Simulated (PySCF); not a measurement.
Removing the step error of a finite difference

System: F2Sn, singlet, geometry from GFN2-xTB (such geometries of metal compounds can be far from the true shape) (core potentials on Sn). Level: CAMB3LYP/def2-SVP, polarisability in PySCF. Sums are taken with unrounded values, so a last digit can differ.

Second differences of the energy in a field along z gave a polarisability along z of 31.133 bohr³ at step 0.005 and 31.361 bohr³ at step 0.05 (atomic units).

Question: Extrapolate to zero step.

Answer: The leading error of a symmetric difference goes as h², so A(h) = A0 + c h². Then c = (31.361 - (31.133))/(0.05² - 0.005²) = 92.2 (atomic units) and A0 = 31.133 - c × 0.005² = 31.131 bohr³. The analytic value from the same program and level is 31.130 bohr³: the smaller step missed it by 0.002, the extrapolation by 0.000.
